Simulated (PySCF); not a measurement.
Radial density of Po²⁺ (polonium, charge +2)

UHF, [Xe] 4f14 5d10 6s2 6p2, high-spin 3P determinant. Calculation: PySCF 2.14, in aug-cc-pVTZ-DK3 (9s8p6d3f, 84 functions); scalar relativity by spin-free X2C-1e.

```csv
r (bohr),4πr²ρ (e/bohr),4πr²(ρα − ρβ)
0.0147,110.1,0.0097
0.0247,110.1,0.0227
0.0416,156.7,0.0180
0.0699,134.1,-0.0106
0.118,145.9,0.0351
0.198,102.0,-0.0014
0.333,103.2,0.0615
0.560,44.11,0.0831
0.942,24.31,-0.0012
1.58,7.127,0.5906
2.66,1.669,0.9328
4.48,0.09239,0.0790
7.54,0.0002939,0.0003
```

Densities and radii are taken from the X2C orbitals without a picture-change correction, which distorts them close to the nucleus.

Spin-orbit coupling is strong in this species (close to jj coupling), so the high-spin LS determinant is a model state, not a physical level.

Where is the radial spin density 4πr²(ρα − ρβ) most negative, and why is it negative at all?

Around r = 0.0699 bohr, down to -0.0106 e/bohr: exchange with the open shell polarises the paired shells in an unrestricted calculation.
